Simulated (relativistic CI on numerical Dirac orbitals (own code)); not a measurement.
# Es VI: computed level list

Method of calculation: Dirac-Coulomb-Breit CI, orbitals from a KLI potential per configuration, model QED, valence Slater integrals scaled by 0.7 (own radial code, finite nucleus).

Configurations in the expansion (outside the closed core [Rn]): 5f8.

The lowest level is 5f8 7F_6, with 56 % of that term; Hund's rules for 5f8 give 7F with J = 6, in agreement.

```tsv
No.	Configuration	Term	J	E (cm⁻¹)	%	Next component (%)	Landé g	Lifetime (s)
1	5f8	7F	6	0.0	56	30 5G	1.397	
2	5f8	5D	4	3910.4	33	27 7F	1.378	1.56e+05
3	5f8	7F	5	7759.3	70	18 5G	1.430	5.14e-02
4	5f8	7F	2	9329.7	36	26 5D	1.405	
5	5f8	7F	3	10504.6	56	23 5D	1.422	5.66e-02
6	5f8	7F	0	12971.2	51	31 5D		
7	5f8	7F	1	13295.9	59	29 5D	1.429	1.47e-01
8	5f8	7F	6	14825.2	21	17 3K	1.103	1.56e-02
9	5f8	7F	4	18614.1	39	13 3H	1.182	1.48e-02
10	5f8	5L	10	20735.4	53	33 3M	1.136	
11	5f8	5H	7	21408.4	23	21 3I	1.105	5.35e-02
12	5f8	5D	4	21555.9	43	21 7F	1.311	9.33e-03
13	5f8	5H	5	22979.9	28	16 3H	1.116	1.61e-02
14	5f8	5L	8	23866.1	27	26 3K	1.104	3.39e+00
15	5f8	7F	2	24195.2	44	24 3P	1.362	7.85e-03
16	5f8	5G	3	24396.3	33	20 5H	0.902	2.10e-02
17	5f8	5L	9	24828.2	46	22 5K	1.124	6.76e-01
18	5f8	5L	6	25830.5	21	19 5H	1.034	2.32e-02
19	5f8	5G	2	26653.8	55	28 3F	0.599	2.78e-02
20	5f8	5G	5	26976.8	25	18 5F	1.186	1.20e-02
21	5f8	3H	6	28537.4	26	13 5I	1.099	1.16e-02
22	5f8	5I	7	29061.9	27	20 3K	1.093	1.34e-01
23	5f8	1S	0	29380.3	35	34 3P		6.48e-03
24	5f8	5F	4	30187.6	31	20 5G	1.221	5.79e-02
25	5f8	3G	5	30337.2	25	24 3H	1.173	1.10e-02
26	5f8	5D	3	30621.9	32	23 5F	1.332	2.51e-02
27	5f8	5H	7	31738.1	39	28 5L	1.113	2.58e-02
28	5f8	5P	2	32016.5	29	26 5D	1.531	4.86e-02
29	5f8	3H	4	32790.9	32	20 5H	0.868	4.56e-02
30	5f8	5L	8	33374.6	39	31 5I	1.121	5.52e-02
31	5f8	5G	6	33503.9	39	28 5H	1.216	8.07e-02
32	5f8	5F	1	34046.0	46	30 3D	0.538	8.66e-03
33	5f8	5F	2	34195.0	28	26 3P	1.136	1.85e-02
34	5f8	5K	8	34449.6	39	26 3K	1.115	5.51e-02
35	5f8	3O	10	34739.8	31	30 5L	1.035	1.96e-02
36	5f8	5L	9	34990.4	35	26 5K	1.127	2.51e-02
37	5f8	5G	4	35009.3	30	18 5I	0.995	1.07e-02
38	5f8	3I	5	35555.5	18	17 5K	1.015	2.91e-02
39	5f8	5H	6	36027.4	45	16 3I	1.105	1.63e-02
40	5f8	3D	3	36123.9	24	20 5D	1.321	6.83e-03
41	5f8	5I	5	36588.5	27	25 5G	1.074	1.04e-02
42	5f8	5H	3	37271.7	38	18 5D	0.974	9.24e-03
43	5f8	5D	3	37696.8	38	25 5G	1.137	6.51e-03
44	5f8	5D	4	38219.2	23	20 5G	1.140	8.51e-03
45	5f8	5K	6	39047.3	26	18 5L	0.982	1.46e-02
```

Energies count from the lowest computed level; lifetimes are radiative, by E1, M1, E2, M2 decay to levels of this space only; some are left blank where a channel outside the calculation adds to the decay or the decay crosses a small, uncertain gap.

The mean weight of the leading LS term, summed over parents, in these 45 levels is 36 %, and that of the leading jj configuration (from the same eigenvectors) 61 %, so jj coupling describes them better and the LS labels are nominal.

One configuration and one scale for all Slater integrals: terms of lower spin can come out thousands of cm⁻¹ low, and their order can be wrong.

LS names give the leading component of a level, which can be under half, so a name can repeat, a term be missing and a line seem to break the LS rules.

Timing: the run behind this took 0.39 s of wall time on one thread (processor not recorded).
